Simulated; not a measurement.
Reactions of `CBCS`.

Gas-phase electronic energies from the program, PBE0-D4/def2-TZVP geometries. CCSD(T)/CBS is the MP2 limit (def2-TZVPP, def2-QZVPP) plus CCSD(T) − MP2 in def2-TZVPP, frozen cores. This one scheme is used for every species. Functionals use def2-TZVPP. No spin–orbit coupling; open shells (•) take unrestricted orbitals. One conformer a species, not always the lowest. Close contacts that the SMILES don't draw, and that count in the energies: S···B 2.15 Å in `CBCS`; H···Al 1.95 Å in `CB[NH][AlH2]`; S···Al 2.56 Å in `[CH3][AlH][O]CS`.

| reaction | HF/CBS(def2) (kJ/mol) | r2SCAN-D4 (kJ/mol) | B2PLYP (kJ/mol) | CCSD/CBS(def2) (kJ/mol) | CCSD(T)/CBS(def2) (kJ/mol) |
| --- | --- | --- | --- | --- | --- |
| `CBCS` → `[CH2]BC`• + `[SH]`• | 141 | 300 | 291 | 294 | 314 |
| `CBCS` + CH₃SH → `CBCSC` + H₂S | -18 | 10 | 5 | 0 | 5 |
| `CBCS` → `[CH2]` (triplet) + `BCS` | 328 | 497 | 498 | 493 | 510 |
| `CBCS` + `[NH2][AlH2]` → `CB[NH][AlH2]` + CH₃SH | -113 | -93 | -95 | -96 | -93 |
| `CBCS` → `[CH2]` (triplet) + `CBS` | 177 | 329 | 335 | 334 | 350 |
| `CBCS` + H₂ → `CBC` + H₂S | -109 | -51 | -65 | -67 | -56 |
| `CBCS` + `C=C1CC1` → `C=C1CC1C` + `BCS` | 33 | 78 | 65 | 61 | 67 |
| `CBCS` + H₂ → `BCS` + CH₄ | -47 | 16 | -2 | -3 | 7 |
| `CBCS` + `NCS` → `CBSCN` + CH₃SH | -111 | -95 | -98 | -93 | -91 |
| `CBCS` + `[CH3][AlH][OH]` → `[CH3][AlH][O]CS` + `BC` | 68 | 92 | 94 | 95 | 98 |

Largest T1 diagnostic: 0.013, for `CBS`.

Wall times of runs on species here (2 to 14 atoms): PBE0-D4/def2-TZVPP single point (21 runs), 0.05 to 7.5 s each; PBE0-D4/def2-TZVP vibrational analysis (19 runs), 0.15 s to 3.9 min each. They ran on 2 to 4 threads of various AMD EPYC, Arm Neoverse and Intel Xeon processors (where recorded). Some hosts were shared, so the times are rough. The program was a development build.
